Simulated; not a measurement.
Neutral mendelevium inside a hard spherical wall (all orbitals vanish at R), configuration held at [Rn] 5f13 7s2 and not refilled when levels cross. Method: scalar-relativistic Kohn-Sham, LDA (Slater exchange, Perdew-Wang correlation), spin-unpolarised, spherical densities, finite nucleus; Fermi nuclear charge, rms radius 5.89 fm (estimated from 0.836 A^(1/3) + 0.57 fm); computed with a radial shooting solver on a logarithmic mesh with Libxc functionals. Eigenvalues in eV, with the zero of energy where the potential of the charges vanishes at infinity; a dash marks a level that is unbound or too diffuse for the functional's potential to be trusted. A positive occupied level is held by the wall or, in an anion where self-interaction has pushed it up, behind a barrier. The pressure on the wall is -dE/dV.

| R (bohr) | E (hartree) | kinetic (hartree) | e(6s) | e(6p) | e(5f) | e(7s) | e(7p, empty) | e(6d, empty) | pressure (GPa) |
|---|---|---|---|---|---|---|---|---|---|
| free | -35591.4199 | 43712.547 | -62.004 | -25.536 | -5.593 | -4.288 | -0.871 | -0.554 | 0 |
| 20 | -35591.4199 | 43712.547 | -62.004 | -25.536 | -5.593 | -4.288 | -0.869 | -0.553 | < 0.0001 |
| 15 | -35591.4199 | 43712.547 | -62.003 | -25.535 | -5.592 | -4.287 | -0.849 | -0.546 | < 0.0001 |
| 12 | -35591.4197 | 43712.549 | -61.989 | -25.521 | -5.578 | -4.276 | -0.753 | -0.510 | 0.00265 |
| 8 | -35591.4097 | 43712.634 | -61.565 | -25.104 | -5.160 | -3.881 | 0.395 | 0.044 | 0.377 |
| 4 | -35590.6981 | 43715.991 | -55.228 | -19.182 | 1.311 | 7.962 | 21.382 | 8.836 | 137 |
| 3 | -35588.2616 | 43726.762 | -45.064 | -9.003 | 12.598 | 35.518 | 61.492 | 24.685 | 1390 |
| 2.5 | -35583.5308 | 43746.297 | -31.827 | 6.185 | 27.698 | 77.361 | 116.13 | 47.246 | 5840 |

Cost: 8 timed runs behind this took 0.21 to 0.27 s of wall time each (median 0.24 s), on one thread (processor not recorded).
